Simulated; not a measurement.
Cost and result up the ladder for Fe(PH3)2(CO)3 (C3H6FeO3P2) (15 atoms). The state is a singlet with charge 0. Geometry: r2SCAN-D4/def2-SVP.

```xyz
15

Fe    0.003    0.000   -0.001
P    -0.697    1.783    1.023
H     0.244    2.743    1.490
H    -1.450    1.653    2.223
H    -1.568    2.684    0.348
P     0.692   -1.785   -1.028
H     0.509   -3.059   -0.421
H     2.071   -1.923   -1.351
H     0.162   -2.106   -2.309
C     1.032   -0.392    1.381
O     1.707   -0.651    2.291
C     0.639    1.003   -1.311
O     1.055    1.664   -2.171
C    -1.655   -0.607   -0.064
O    -2.745   -1.007   -0.099
```

The program on 4 threads of Arm Neoverse N1 on a shared host. Times are rough, and most runs start from the orbitals of an earlier one. ωB97X-V/def2-TZVP serves as the yardstick here, not as an exact answer. Differences are given only for rows in sets of like size (and for xTB, whose basis is part of the method), since another set adds its own error. Binding counts from free atoms at the same level (Fe quintet, P quartet, H doublet, C triplet, O triplet; other spins of the atoms weren't run), without zero-point energy or a counterpoise term.

Run but left out: HF/STO-3G (restricted singlet, unstable in another Hartree–Fock run and untested here); MP2/def2-TZVP, CCSD(T)/def2-SVP (restricted singlet, unstable towards broken spin symmetry).

| level | functions | wall time |
| --- | --- | --- |
| PBE-D4/def2-SVP | 181 | 5 s |
| LDA (SPW92)/def2-TZVP | 341 | 6 s |
| PBE0-D4/def2-SVP | 181 | 8 s |
| PBE-D4/def2-TZVP | 341 | 10 s |
| PBE-D4/def2-TZVPD | 419 | 20 s |
| r2SCAN-D4/def2-TZVP (with forces) | 341 | 23 s |
| PBE0-D4/def2-TZVP | 341 | 25 s |
| r2SCAN-D4/def2-TZVPD | 419 | 33 s |
| PBE0-D4/def2-TZVPD | 419 | 37 s |
| ωB97X-V/def2-TZVP | 341 | 48 s |

(1) Estimate what each level gives for the binding energy per atom (eV).

Answers

(1) 
| level | binding energy per atom (eV) | difference from ωB97X-V/def2-TZVP (eV) |
| --- | --- | --- |
| PBE-D4/def2-SVP | 4.37 | – |
| LDA (SPW92)/def2-TZVP | 4.95 | 0.91 |
| PBE0-D4/def2-SVP | 4.03 | – |
| PBE-D4/def2-TZVP | 4.32 | 0.29 |
| PBE-D4/def2-TZVPD | 4.32 | 0.28 |
| r2SCAN-D4/def2-TZVP (with forces) | 4.14 | 0.10 |
| PBE0-D4/def2-TZVP | 4.01 | -0.02 |
| r2SCAN-D4/def2-TZVPD | 4.14 | 0.10 |
| PBE0-D4/def2-TZVPD | 4.01 | -0.03 |
| ωB97X-V/def2-TZVP | 4.04 | 0.00 |
